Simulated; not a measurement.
Start from `C[CH](O)[InH][SH]` and change one atom or group to get `CCO`.

PBE0-D4/def2-TZVP geometries, multiplicity 1. Each molecule was computed in one conformer, which needn't be the lowest.

Elements past krypton have def2 core potentials.

```
                                        property  `C[CH](O)[InH][SH]`
           LUMO energy (ωB97M-V/def2-TZVPP) / eV                -0.02
  size of the dipole moment (PBE/def2-TZVPP) / D                 2.79
size of the dipole moment (B3LYP/def2-TZVPP) / D                 2.86
               HOMO energy (PBE/def2-TZVPP) / eV                -5.56
           HOMO energy (ωB97M-V/def2-TZVPP) / eV                -8.86
         HOMO–LUMO gap (ωB97M-V/def2-TZVPP) / eV                 8.84
```

(1) What does the change do to each property? (An estimate is asked.)

## Answers

(1) The program gave:
```json
{"property": "LUMO energy (ωB97M-V/def2-TZVPP) / eV", "`CCO`": "2.49", "shift": "2.51"}
{"property": "size of the dipole moment (PBE/def2-TZVPP) / D", "`CCO`": "1.56", "shift": "-1.23"}
{"property": "size of the dipole moment (B3LYP/def2-TZVPP) / D", "`CCO`": "1.65", "shift": "-1.21"}
{"property": "HOMO energy (PBE/def2-TZVPP) / eV", "`CCO`": "-6.15", "shift": "-0.59"}
{"property": "HOMO energy (ωB97M-V/def2-TZVPP) / eV", "`CCO`": "-10.29", "shift": "-1.43"}
{"property": "HOMO–LUMO gap (ωB97M-V/def2-TZVPP) / eV", "`CCO`": "12.78", "shift": "3.94"}
```

With PBE0 the HOMO falls by 1.09 eV and the LUMO rises by 2.53 eV, so the gap widens by about 3.62 eV. PBE moves the HOMO by -0.59 eV and ωB97M-V by -1.43 eV. Dipoles are sizes alone; their direction can turn.

B3LYP here is the variant with VWN-RPA as its local correlation; programs differ in this.

Positive LUMOs are unbound, so they and the gaps depend on the basis.

Wall-clock times of runs on species here (9 to 12 atoms): PBE0-D4/def2-TZVPP single point (2 runs), 2.2 s each on 2 threads, plus one NVIDIA H100 GPU for one of the runs; PBE0-D4/def2-TZVP vibrational analysis, 63 s on 2 threads. The processor was AMD EPYC 7R13 (where recorded). Some hosts and some GPUs were shared with other jobs. The program was a development build.
